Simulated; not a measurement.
Values are calculated unless marked as measured or tabulated.
Species: neutral meitnerium. Configuration: [Rn] 5f14 6d6.75 7s2 7p0.25 (fractional occupations, a model configuration).

Level of theory: scalar-relativistic Kohn-Sham, MS2 meta-GGA, spin-polarised, spherical densities, finite nucleus; open shells are filled with parallel spins first (spin-orbit coupling, left out, can overturn this in heavy ions); meta-GGA in the generalised Kohn-Sham scheme; Fermi nuclear charge, rms radius 6.02 fm (estimated from 0.836 A^(1/3) + 0.57 fm) (a radial shooting solver on a logarithmic mesh with Libxc functionals).

Energy parts (eV):
part                       energy
total                 -1186115.90
kinetic                1534316.78
electron-nucleus      -3129290.55
Hartree                 426402.47
exchange-correlation    -17544.59

Orbitals (lengths in bohr, moments of r in powers of bohr):
orbital,occ.,eigenvalue (eV),<r^4>,<1/r>,<r^2>
1s up,1,-178562.7,7.402e-08,174.5,0.0001548
1s down,1,-178562.7,7.402e-08,174.5,0.0001548
2s up,1,-35879.64,9.173e-06,41.24,0.002257
2s down,1,-35879.58,9.173e-06,41.24,0.002257
2p up,3,-27469.98,0.00001057,30.22,0.002285
2p down,3,-27469.91,0.00001057,30.22,0.002285
3s up,1,-9542.852,0.0003251,14.80,0.01462
3s down,1,-9542.846,0.0003251,14.80,0.01462
3p up,3,-7287.698,0.0004639,11.81,0.01720
3p down,3,-7287.678,0.0004639,11.81,0.01720
3d up,5,-5836.238,0.0003720,10.67,0.01465
3d down,5,-5836.177,0.0003720,10.67,0.01465
4s up,1,-2682.259,0.006104,6.472,0.06549
4s down,1,-2682.161,0.006104,6.472,0.06549
4p up,3,-1951.336,0.009612,5.349,0.08158
4p down,3,-1951.262,0.009611,5.349,0.08158
4d up,5,-1397.265,0.01173,4.794,0.08806
4d down,5,-1397.176,0.01173,4.794,0.08806
4f up,7,-871.9531,0.01093,4.438,0.08042
4f down,7,-871.8680,0.01092,4.439,0.08041
5s up,1,-671.2596,0.09118,3.043,0.2565
5s down,1,-671.0071,0.09120,3.043,0.2565
5p up,3,-431.5069,0.1629,2.518,0.3402
5p down,3,-431.2910,0.1629,2.518,0.3402
5d up,5,-232.9306,0.2879,2.144,0.4422
5d down,5,-232.7392,0.2872,2.144,0.4419
5f up,7,-51.0500,0.8761,1.677,0.7074
5f down,7,-50.6783,0.8548,1.682,0.7009
6s up,1,-112.8795,1.771,1.351,1.120
6s down,1,-112.0855,1.746,1.357,1.112
6p up,3,-52.1180,4.697,1.034,1.786
6p down,3,-50.7064,4.632,1.040,1.772
6d up,5,-7.4195,36.67,0.6649,4.447
6d down,1.75,-5.6814,42.96,0.6574,4.686
7s up,1,-9.2166,97.10,0.4806,7.873
7s down,1,-7.8450,111.1,0.4682,8.336
7p up,0.25,-1.5496,1172,0.2781,24.75

The highest occupied level is 7p up at -1.550 eV. Summed over all electrons, <r^2> = 85.50 bohr^2, which gives a Langevin (diamagnetic) susceptibility term of -67.7 x 10^-6 cm^3/mol. The spin density at the nucleus is -24.3 e/bohr^3 (1s -0.5, 2s -9.5, 3s 2.6, 4s 9.8, 5s -2.1, 6s -103.4, 7s 78.8). The density falls to 0.001 e/bohr^3 at r = 4.59 bohr. Spin moment in Bohr magnetons: 3.5.

Time and hardware: the calculation behind this took 0.41 s of wall time on one thread (processor not recorded).
